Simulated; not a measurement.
## Abstraction of F: GeH2(CH3)F + C2H2F3 → GeH2(CH3) + C2H2F4

Species: GeH2(CH3)F, singlet; C2H2F3 `[CH2]C(F)(F)F`, doublet; GeH2(CH3), doublet; C2H2F4 (norflurane) `FCC(F)(F)F`, singlet. A radical takes F: the energy is the difference in strength between the Ge–F bond broken and the C–F bond made.

Shapes, held fixed at every level: PBE0-D4/def2-TZVP. Programs: an electronic-structure code. The zero-point and thermal change to 298 K, harmonic and unscaled (PBE0-D4/def2-TZVP), is +8.1 kJ/mol.

```json
{"level": "SPW92/def2-TZVPP", "kind": "LDA", "ΔH(298 K) (kJ/mol)": "+53.6", "less CCSD(T)/def2-TZVPP": "-32.2"}
{"level": "PBE-D4/def2-TZVPP", "kind": "GGA", "ΔH(298 K) (kJ/mol)": "+73.2", "less CCSD(T)/def2-TZVPP": "-12.6"}
{"level": "BHLYP-D4/def2-TZVPP", "kind": "global hybrid", "ΔH(298 K) (kJ/mol)": "+92.2", "less CCSD(T)/def2-TZVPP": "+6.4"}
{"level": "PBE0-D4/def2-TZVPP", "kind": "global hybrid", "ΔH(298 K) (kJ/mol)": "+77.4", "less CCSD(T)/def2-TZVPP": "-8.4"}
{"level": "MP2/def2-TZVPP", "kind": "perturbation theory", "ΔH(298 K) (kJ/mol)": "+87.4", "less CCSD(T)/def2-TZVPP": "+1.6"}
{"level": "CCSD/def2-TZVPP", "kind": "coupled cluster or CI", "ΔH(298 K) (kJ/mol)": "+88.5", "less CCSD(T)/def2-TZVPP": "+2.7"}
{"level": "CCSD(T)/def2-TZVPP", "kind": "coupled cluster or CI", "ΔH(298 K) (kJ/mol)": "+85.8", "less CCSD(T)/def2-TZVPP": "0.0"}
```

The highest level, CCSD(T)/def2-TZVPP, gives ΔH(298 K) = +85.8 kJ/mol; the levels span +53.6 to +92.2. The column of differences is taken from that level and isn't an error. No measured value is set beside it here. Open shells run unrestricted unless RO is named. Relativity is left out for Ge unless named. Correlated rows may include outer-core shells of Ge, which these sets cover unevenly.

Run times: 24 timed runs behind this (inputs of 7 to 8 atoms) took 0.8 s to 5.7 min of wall time each (median 2.6 s), on 2 to 4 threads (processor not recorded). Of these: PBE-D4/def2-TZVPP single point (4 runs), 1.6 to 3.3 s each; BHLYP-D4/def2-TZVPP single point (4 runs), 2 to 3.9 s each; PBE0-D4/def2-TZVP vibrational analysis (4 runs), 59 s to 2.1 min each; CCSD(T)/def2-TZVPP single point (4 runs), 52 s to 5.7 min each. The times give a sense of scale, and aren't a controlled comparison. The program was a development build.
